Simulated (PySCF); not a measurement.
Two-dimensional NMR puzzle

Compound of formula C9H16O. Correlations simulated from computed shifts and the bond graph:

HSQC (one-bond C–H):
| δH | δC |
| --- | --- |
| 3.68 | 75.3 |
| 1.89 | 35.5 |
| 1.87 | 23.8 |
| 1.85 | 41.5 |
| 1.78 | 23.8 |
| 1.77 | 42.7 |
| 1.76 | 37.9 |
| 1.76 | 28.0 |
| 1.70 | 28.6 |
| 1.68 | 28.0 |
| 1.54 | 28.6 |
| 1.49 | 35.5 |
| 1.48 | 35.0 |
| 1.38 | 35.0 |
| 1.02 | 37.9 |

COSY cross peaks (H two or three bonds apart, from the bond graph; peaks can be absent where the dihedral angle is near 90°):
| δH | δH |
| --- | --- |
| 3.68 | 1.76 |
| 3.68 | 1.48 |
| 3.68 | 1.38 |
| 3.68 | 1.02 |
| 1.89 | 1.87 |
| 1.89 | 1.78 |
| 1.89 | 1.77 |
| 1.89 | 1.49 |
| 1.87 | 1.78 |
| 1.87 | 1.70 |
| 1.87 | 1.54 |
| 1.87 | 1.49 |
| 1.85 | 1.77 |
| 1.85 | 1.76 |
| 1.85 | 1.70 |
| 1.85 | 1.68 |
| 1.85 | 1.54 |
| 1.78 | 1.70 |
| 1.78 | 1.54 |
| 1.78 | 1.49 |
| 1.77 | 1.76 |
| 1.77 | 1.49 |
| 1.77 | 1.02 |
| 1.76 | 1.02 |
| 1.76 | 1.68 |
| 1.76 | 1.48 |
| 1.76 | 1.38 |
| 1.70 | 1.54 |
| 1.68 | 1.48 |
| 1.68 | 1.38 |
| 1.48 | 1.38 |

HMBC (two and three bonds, from the bond graph):
| δH | δC |
| --- | --- |
| 3.68 | 42.7, 37.9, 35.0, 28.0 |
| 1.89 | 42.7, 41.5, 37.9, 28.6, 23.8 |
| 1.87 | 42.7, 41.5, 35.5, 28.6 |
| 1.85 | 42.7, 37.9, 35.5, 35.0, 28.6, 28.0, 23.8 |
| 1.78 | 42.7, 41.5, 35.5, 28.6 |
| 1.77 | 75.3, 41.5, 37.9, 35.5, 28.6, 28.0, 23.8 |
| 1.76 | 75.3, 42.7, 41.5, 35.5, 35.0 |
| 1.76 | 75.3, 42.7, 41.5, 35.0, 28.6 |
| 1.70 | 42.7, 41.5, 35.5, 28.0, 23.8 |
| 1.68 | 75.3, 42.7, 41.5, 35.0, 28.6 |
| 1.54 | 42.7, 41.5, 35.5, 28.0, 23.8 |
| 1.49 | 42.7, 41.5, 37.9, 28.6, 23.8 |
| 1.48 | 75.3, 41.5, 37.9, 28.0 |
| 1.38 | 75.3, 41.5, 37.9, 28.0 |
| 1.02 | 75.3, 42.7, 41.5, 35.5, 35.0 |

- geometry: GFN2-xTB
- shieldings: GIAO PBE0/pcSseg-1
- code: PySCF
- a single conformation, non-relativistic Hamiltonian, no solvent model

Scale: ¹H (σref 31.72), ¹³C (σref 186.93) against TMS (reference shieldings calculated alike).

Exchangeable hydrogens are left out of these lists.

Question: Work out the connectivity.

Answer: SMILES O[C@@H]1CC[C@@H]2CCC[C@@H]2C1.

Numbering as in the mapped SMILES `[OH:1][C@@H:2]1[CH2:3][CH2:4][C@@H:5]2[CH2:6][CH2:7][CH2:8][C@@H:9]2[CH2:10]1`. Hydrogens are named by the atom that carries them. Ha(C6), Ha(C7), Ha(C8) are cis to C4 on the ring; Ha(C3), Ha(C4), Ha(C10) are cis to O1 on the ring; Hb(C6), Hb(C7), Hb(C8) are trans to C4 on the ring; Hb(C3), Hb(C4), Hb(C10) are trans to O1 on the ring.

δC 75.3 is C2, an sp3 CH bonded to O (δH 3.68). δC 42.7 is C9, an sp3 CH in a ring (δH 1.77). δC 41.5 is C5, an sp3 CH in a ring (δH 1.85). δC 37.9 is C10, an sp3 CH2 in a ring (δH 1.02, 1.76). δC 35.5 is C8, an sp3 CH2 in a ring (δH 1.89, 1.49). δC 35.0 is C3, an sp3 CH2 in a ring (δH 1.38, 1.48). δC 28.6 is C6, an sp3 CH2 in a ring (δH 1.54, 1.70). δC 28.0 is C4, an sp3 CH2 in a ring (δH 1.76, 1.68). δC 23.8 is C7, an sp3 CH2 in a ring (δH 1.78, 1.87). COSY links 3.68–1.76, 3.68–1.48, 3.68–1.38, 3.68–1.02, 1.89–1.87, 1.89–1.78.

The shifts were computed for this structure.

Exchangeable OH/NH protons stand at their gas-phase positions; hydrogen bonding in a real sample shifts them, mostly to higher δ. Shifts are as computed. Against solution values, carbons near 30 ppm lie about +3 ppm off and those near 130 ppm about +5 ppm. Of 1211 compounds with measured shifts, 218 miss one by over three times the rms of a fit or turn the order of signals round; such compounds aren't used in these exercises.

Cost: the PBE0/pcSseg-1 NMR shielding run behind this (26 atoms in its input) took 58 s of wall time on one thread of Arm Neoverse V2, with a peak memory of 1.1 GiB. The host was shared with other jobs, which can slow a run.
